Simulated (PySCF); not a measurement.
Spectra and structures to be paired. The calculation used TDDFT CAM-B3LYP/def2-SVPD, vertical, gas phase, core orbitals frozen in the response (PySCF 2.14.0, density-fitted response routines). Geometries: GFN2-xTB; one conformer of each isolated species. Triplets are in the Tamm–Dancoff approximation.

A. `CC(COC(F)(F)F)=S`
B. `C1=CSCCC1`
C. `C=C1CC(S)C1`

Lowest singlet levels (six at most, fewer where fewer were computed) with oscillator strengths:

1. 5.22 eV (f 0.032); 5.65 eV (f 0.046); 5.80 eV (f 0.088); 6.37 eV (f 0.045); 6.57 eV (f 0.009); 6.73 eV (f 0.024); T1 3.84 eV
2. 5.50 eV (f 0.005); 6.20 eV (f 0.028); 6.54 eV (f 0.006); 6.83 eV (f 0.298); 6.95 eV (f 0.015); 7.23 eV (f 0.037); T1 4.26 eV
3. 2.60 eV (f 0.000); 5.56 eV (f 0.226); 6.32 eV (f 0.066); 6.66 eV (f 0.002); 6.87 eV (f 0.033); 7.41 eV (f 0.036); T1 2.15 eV

Question: Which spectrum belongs to which structure?

Answer: 1 = B, 2 = C, 3 = A.
- A: S1 at 2.60 eV, HOMO→LUMO (99%); S1 has the pattern of n→π* at C=S; HOMO -8.29 and LUMO -1.40 eV.
- B: S1 at 5.22 eV, HOMO→LUMO (64%), HOMO→LUMO+1 (10%); Löwdin shares by element: HOMO sulfur 47%, carbon 42% or more; LUMO carbon 33% or more, sulfur 21% (atoms not listed hold the other 46%); HOMO -7.19 and LUMO 1.13 eV.
- C: S1 at 5.50 eV, HOMO→LUMO+1 (52%), HOMO→LUMO (15%), HOMO→LUMO+2 (11%); Löwdin shares by element: HOMO sulfur 73%, carbon 14% or more, hydrogen 6% or more; LUMO carbon 47% or more, sulfur 11% (atoms not listed hold the other 42%); HOMO -8.17 and LUMO 0.93 eV; point group Cs.

Timing: 3 timed runs behind this (TDDFT CAM-B3LYP/def2-SVPD; inputs of 14 atoms) needed 31 s to 1.9 min of wall time each, on one thread of Intel Xeon at 2.5 GHz (where recorded). Some hosts were shared with other jobs, which can slow a run.
